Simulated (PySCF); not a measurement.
**Question.** What does the PBE0-D3(BJ)/def2-SVP structure of `[NH3]->[Tc](<-[C-]#[O+])(<-[C-]#[O+])(<-[C-]#[O+])<-[C-]#[O+]` (Tc(CO)4(NH3)) [radical] look like in three dimensions? (Doublet state.)

**Answer.** 
```
atom  x, y, z in Å
Tc1   -0.383   -0.002   -0.193
C2    -0.399   -0.026    1.701
O3    -0.460   -0.042    2.852
N4     1.859    0.006   -0.424
H5     2.136   -0.103   -1.400
H6     2.299   -0.752    0.096
H7     2.280    0.873   -0.092
C8    -0.393    1.963   -0.410
O9    -0.402    3.109   -0.499
C10   -2.293   -0.004   -0.275
O11   -3.441   -0.006   -0.315
C12   -0.383   -1.962   -0.453
O13   -0.390   -3.106   -0.566
```

Orientation and origin are arbitrary. Atoms count from 1 in this order. All 4 C–O bonds measure 1.149 to 1.152 Å. The C–Tc distances run from 1.895 Å (Tc1–C2) to 1.977 Å (Tc1–C12), a spread of 0.082 Å. N4 (nitrogen bonded to Tc and 3 H) is tetrahedral (angles from 106.7° to 112.4°). Tc1 (technetium bonded to 4 C and N) is square pyramidal (τ5 = (β − α)/60° = 0.09 from the two widest angles, 171.7° and 166.2° (0 for a square pyramid, 1 for a trigonal bipyramid)).

Bonds between heavy atoms (Å): Tc1–C2 1.895, Tc1–N4 2.254, Tc1–C8 1.977, Tc1–C10 1.911, Tc1–C12 1.977, C2–O3 1.152, C8–O9 1.149, C10–O11 1.149, C12–O13 1.149.

Computed with PBE0-D3(BJ)/def2-SVP geometry optimisation, gas phase, def2 core potentials past Kr (PySCF 2.14.0).

Point group: near Cs, missed by 0.23 Å at most; the miss may be what the optimiser left on a soft mode. Whether it is a minimum is left open (no frequencies). ⟨S²⟩ = 0.755 (exact for a doublet: 0.75).

On an Arm Neoverse V2 with one thread, shared host with 32 logical CPUs at a one-minute load of 20, this took 5.4 min and 0.97 GiB of memory at its peak. These figures are those of the optimisation.
